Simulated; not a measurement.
Es76+, 23 electrons, occupied as [Ar] 3d5. Method: Dirac Kohn-Sham, BLYP, spin-unpolarised, spherical densities, finite nucleus; open shells fill j = l - 1/2 first; Fermi nuclear charge, rms radius 5.85 fm (estimated from 0.836 A^(1/3) + 0.57 fm); computed with a radial shooting solver on a logarithmic mesh with Libxc functionals.

Normalised radial functions P(r) = r R(r) (large component), r in bohr:

r           2p1/2    4s1/2
0.0008095  0.2438   0.3897
0.001021   0.2972   0.4457
0.001287   0.3634   0.5057
0.001624   0.4463   0.5678
0.002048   0.5508   0.6290
0.002603   0.6885   0.6863
0.003283   0.8582   0.7286
0.00414    1.0736   0.7482
0.005221   1.3450   0.7323
0.006584   1.6824   0.6657
0.008303   2.0925   0.5322
0.01047    2.5735   0.3189
0.01321    3.1085   0.0228
0.01665    3.6562  -0.3383
0.021      4.1440  -0.7134
0.02649    4.4687  -1.0093
0.0334     4.5133  -1.0963
0.04246    4.1700  -0.8300
0.05355    3.4577  -0.1823
0.06753    2.4959   0.7001
0.08517    1.5124   1.4213
0.1074     0.7352   1.4606
0.1355     0.2709   0.5332
0.1708     0.0704  -1.0086
0.2154     0.0118  -2.2226
0.2717     0.0011  -2.3323
0.3426     0.0001  -1.5146
0.4321     0.0000  -0.6215
0.5449     0.0000  -0.1441
0.6872     0.0000  -0.0167

2p1/2: eigenvalue -31856 eV, 0 radial nodes, <r> = 0.0401 bohr, 90 % of the charge inside 0.0685 bohr. 4s1/2 (empty): eigenvalue -6353.1 eV, 3 radial nodes at r = 0.0134, 0.0563, 0.147 bohr, <r> = 0.246 bohr, 90 % of the charge inside 0.350 bohr.

Time and hardware: the calculation behind this took 0.08 s (wall time) on one thread (processor not recorded).
